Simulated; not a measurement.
Reactions of CH9GeNSi (`N[CH]([SiH3])[GeH3]`).

Gas-phase electronic energies from the program, PBE0-D4/def2-TZVP geometries. CBS: MP2 limit from def2 TZ/QZ plus the TZ coupled-cluster correction, frozen cores. This one scheme is used for every species. Elements past krypton have def2 core potentials. For Ge, Se, Te outer-core shells are correlated without core-valence functions, which leaves a few kJ/mol of doubt a bond. Scalar relativity is left out up to krypton. One conformer a species, not always the lowest.

```tsv
reaction	CCSD(T)/CBS(def2) (kcal/mol)
`N[CH]([SiH3])[GeH3]` + H₂ → `N[CH2][GeH3]` + SiH₄	-5.7
`N[CH]([SiH3])[GeH3]` → `C[N]([SiH3])[GeH3]`	-19.1
`N[CH]([SiH3])[GeH3]` → `[SiH3]N[CH2][GeH3]`	-11.7
`N[CH]([SiH3])[GeH3]` + H–F → `N[CH](F)[GeH3]` + SiH₄	12.4
`N[CH]([SiH3])[GeH3]` + `[F][GeH2][AlH2]` → `[F][GeH]([AlH2])[SiH3]` + `N[CH2][GeH3]`	-5.7
`N[CH]([SiH3])[GeH3]` → `[NH2][GeH2][CH2][SiH3]`	?
`N[CH]([SiH3])[GeH3]` + `[GeH3][TeH]` → `[GeH3][Te][GeH3]` + `NC[SiH3]`	-19.8
`N[CH]([SiH3])[GeH3]` → `N[CH2][GeH2][SiH3]`	?
`N[CH]([SiH3])[GeH3]` + `COCS` → `S[CH2][GeH3]` + `COC(N)[SiH3]`	-0.6
`N[CH]([SiH3])[GeH3]` + `N[SiH2][SeH]` → `[SiH3]N[SiH2][SeH]` + `N[CH2][GeH3]`	?
```

Fill in the missing values. (Estimate.)

The calculation gave: `N[CH]([SiH3])[GeH3]` → `[NH2][GeH2][CH2][SiH3]`: -25.1 kcal/mol; `N[CH]([SiH3])[GeH3]` → `N[CH2][GeH2][SiH3]`: -5.6 kcal/mol; `N[CH]([SiH3])[GeH3]` + `N[SiH2][SeH]` → `[SiH3]N[SiH2][SeH]` + `N[CH2][GeH3]`: -14.0 kcal/mol.

Largest T1 diagnostic: 0.013, for `[F][GeH]([AlH2])[SiH3]`.

Wall-clock times of runs on species here (2 to 14 atoms): PBE0-D4/def2-TZVP relaxation (20 runs), 0.15 s to 3 min each; PBE0-D4/def2-TZVP vibrational analysis (12 runs), 0.15 s to 9.5 min each. They ran on 2 to 4 threads of various AMD EPYC, Arm Neoverse and Intel Xeon processors (where recorded). Some hosts were shared, and the program was a development build.
